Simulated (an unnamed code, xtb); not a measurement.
Relative energy of two structures of C5H8AlN

We compare a, a singlet given by its coordinates, with b, `C=[CH][Al]([CH3])[CH2]C#N`, a singlet. Both are isolated molecules in the gas phase, relaxed with r2SCAN-D4/def2-SVP; the shapes shown needn't be the lowest conformers.

a (Å):

```xyz
15

C    -2.7513   -1.7789    1.5255
C    -1.6480   -2.3283    0.8724
C    -0.3069   -2.2633    1.3622
C     0.7839   -2.7121    0.5641
C    -1.0175    0.6745   -0.5306
Al   -1.1508   -0.2400    1.1831
N     1.6842   -3.0592   -0.0929
H    -3.7212   -1.7704    1.0233
H    -2.7574   -1.6764    2.6168
H    -1.7571   -2.5616   -0.1964
H    -0.1399   -2.2739    2.4482
H    -1.0020    0.3476    2.6426
H    -1.7701    1.4759   -0.6251
H    -1.1485   -0.0032   -1.3901
H    -0.0297    1.1528   -0.6454
```

Close contacts (Å): C1–C2 1.39, C1–Al6 2.25, C2–C3 1.43, C2–Al6 2.17, C3–C4 1.42, C3–Al6 2.20, C4–N7 1.17, C5–Al6 1.95, C1–H8 1.09, C1–H9 1.10, C2–H10 1.10, C3–H11 1.10, C5–H13 1.10, C5–H14 1.10, C5–H15 1.10, Al6–H12 1.58.

b (Å):

```xyz
15

C     2.2960   -0.6216   -1.0200
C     2.1205   -1.1337    0.2145
C    -0.0282   -1.9582    2.8143
C    -1.1273   -0.3507    0.0550
C    -1.6379   -1.5213   -0.6164
Al    0.3835   -1.1655    1.0854
N    -1.9545   -2.5388   -1.0960
H     3.2684   -0.6178   -1.5321
H     1.4690   -0.1826   -1.5952
H     3.0195   -1.5551    0.6917
H     0.8110   -2.5281    3.2447
H    -0.8900   -2.6443    2.7350
H    -0.3163   -1.1902    3.5546
H    -1.9022    0.0827    0.7091
H    -0.8155    0.4119   -0.6774
```

**Question.** Which of the two would you expect CCSD(T)/def2-SVP + ΔMP2/def2-TZVPP electronic energies to favour?

**Answer.** Structure b; the calculation gives E(b) − E(a) = −8.4 kcal/mol.

Level by level:

```json
{"level": "r2SCAN-D4/def2-SVP", "geometry": "r2SCAN-D4/def2-SVP", "E(b) − E(a) (kcal/mol)": "−2.1", "departure from the last row (kcal/mol)": "+6.3", "job, with rough time for the two": "optimisation, 11 min"}
{"level": "HF/def2-SVP", "geometry": "r2SCAN-D4/def2-SVP", "E(b) − E(a) (kcal/mol)": "−13.9", "departure from the last row (kcal/mol)": "−5.4", "job, with rough time for the two": "part of the CCSD(T) run"}
{"level": "MP2/def2-SVP", "geometry": "r2SCAN-D4/def2-SVP", "E(b) − E(a) (kcal/mol)": "−5.2", "departure from the last row (kcal/mol)": "+3.2", "job, with rough time for the two": "part of the CCSD(T) run"}
{"level": "CCSD(T)/def2-SVP", "geometry": "r2SCAN-D4/def2-SVP", "E(b) − E(a) (kcal/mol)": "−7.2", "departure from the last row (kcal/mol)": "+1.3", "job, with rough time for the two": "single point"}
{"level": "CCSD(T)/def2-SVP + ΔMP2/def2-TZVPP", "geometry": "r2SCAN-D4/def2-SVP", "E(b) − E(a) (kcal/mol)": "−8.4", "departure from the last row (kcal/mol)": "", "job, with rough time for the two": "single point, 4.3 min"}
```

The levels shown agree on the order. The largest departure from CCSD(T)/def2-SVP + ΔMP2/def2-TZVPP is that of r2SCAN-D4/def2-SVP, 6.3 kcal/mol. Levels run at GFN2-xTB geometries aren't shown. The last row adds to CCSD(T) the change of the MP2 difference between the two basis sets, here −1.3 kcal/mol.

With thermal terms from frequencies at re-optimised GFN2-xTB minima (ideal gas, soft modes damped towards free rotors, one conformer each, 298.15 K, 1 atm): on the last row, ΔE + ΔZPE = −7.3, ΔH = −6.9, ΔG = −7.9 kcal/mol.

The correlated steps freeze 11 core orbitals. Programs: unnamed code, xtb 6.7.1; the last row on 2 threads of AMD EPYC (Zen 3) on a shared host.

Wall time of the runs with 15 atoms in the input: unnamed code (10 runs), 0.67 s to 7 min each. They ran on 2 threads of AMD EPYC (Zen 3). The times give a sense of scale. The machines were shared, so the times are rough. The unnamed code was a development build.
